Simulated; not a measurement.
Basis-set series for CH6AlBSi, SMILES `C[SiH]1[BH][AlH]1`. Total charge 0; spin multiplicity 1. The geometry is a stationary point of PBE0-D4/def2-TZVP.

| functional | basis | functions | energy (Eh) | HOMO (eV) | LUMO (eV) |
| --- | --- | --- | --- | --- | --- |
| PBE0-D4 | def2-SVP | 94 | -597.87461 | -5.81 | -1.47 |
| PBE0-D4 | def2-TZVPP | 230 | -598.13192 | -5.80 | -1.50 |
| ωB97M-V | def2-SVP | 94 | -598.09940 | -7.61 | 0.28 |
| ωB97M-V | def2-TZVPP | 230 | -598.36230 | -7.64 | 0.19 |

Give the rows for def2-QZVPP. (Estimate.)

Computed: 
```
functional       basis  functions  energy (Eh)  HOMO (eV)  LUMO (eV)
   PBE0-D4  def2-QZVPP        434   -598.15248      -5.80      -1.52
   ωB97M-V  def2-QZVPP        434   -598.38207      -7.64       0.06
```

Positive LUMOs are unbound and depend on the basis.

Wall times of runs on this molecule (10 atoms): PBE0-D4/def2-SVP single point, 1.6 s; PBE0-D4/def2-TZVP vibrational analysis, 3 min. They ran on 2 threads of Arm Neoverse V1. The hosts were shared with other jobs. The program was a development build.
